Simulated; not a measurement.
Series: cubic cages (RSiO1.5)8. All species are isolated molecules in the gas phase. Each species was relaxed from one start; no search for lower structures was made at this level. Multiplicities of some members were assumed.

Method: the program with PBE-D3(BJ)/def2-SVP. All candidates: neutral, multiplicity 1.

```yaml
HOMO: -6.66 eV
vertical ionisation energy (Delta-SCF): 8.19 eV
HOMO–LUMO gap: 5.88 eV
```

**Question.** Identify which member has these values.
A. (ClSiO1.5)8 cube
B. (OCH3SiO1.5)8 cube
C. (OHSiO1.5)8 cube
D. (CH2=CHSiO1.5)8 cube

**Answer.** B, (OCH3SiO1.5)8 cube. The others give (OHSiO1.5)8 cube: -7.17 eV, 8.97 eV, 6.26 eV; (ClSiO1.5)8 cube: -8.01 eV, 9.60 eV, 6.26 eV; (CH2=CHSiO1.5)8 cube: -6.57 eV, 8.00 eV, 5.05 eV
